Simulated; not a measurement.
Kinetic energies: the exact non-interacting value of the Kohn-Sham orbitals and orbital-free approximations, as 100 (|E| - |E exact|)/|E exact|, negative where the magnitude is too small. Species: P [Ne] 3s2 3p3; Sn2+ [Kr] 4d10 5s2; Sm26+ [Kr]; Ne [Ne]. All-electron calculation, non-relativistic Kohn-Sham, exchange-only B88, spin-polarised, spherical densities, point nucleus. Program: a radial shooting solver on a logarithmic mesh with Libxc functionals. Every spin shell is full or empty, so the densities are truly spherical. Functionals are evaluated on that one density, not self-consistently.

| functional | P | Sn2+ | Sm26+ | Ne |
|---|---|---|---|---|
| exact (hartree) | 340.711 | 6022.20 | 9719.08 | 128.590 |
| Thomas-Fermi | -7.38 | -5.29 | -5.18 | -8.58 |
| von Weizsacker | -38.10 | -58.44 | -59.73 | -29.77 |
| TF + vW | +54.52 | +36.27 | +35.08 | +61.65 |
| TF + vW/9 | -0.50 | -0.67 | -0.71 | -0.78 |
| TF + vW/5 | +5.00 | +3.02 | +2.87 | +5.46 |
| LC94 | +0.18 | +0.07 | +0.02 | -0.20 |
| APBEK | +0.31 | +0.13 | +0.07 | -0.06 |
| revAPBEK | +0.69 | +0.31 | +0.24 | +0.41 |
| Perdew 92 | -0.49 | -0.66 | -0.70 | -0.77 |
| Thakkar | -0.01 | -0.57 | -0.65 | -0.24 |
| Pearson | -1.60 | -0.91 | -0.94 | -2.56 |
| LKT | +31.36 | +19.19 | +18.48 | +36.50 |
| PG1 | +25.44 | +15.08 | +14.50 | +29.98 |
| DePristo-Kress | +0.06 | -0.09 | -0.14 | -0.44 |

Time and hardware: 4 timed runs behind this took 0.16 to 0.3 s of wall time each, on one thread (processor not recorded).
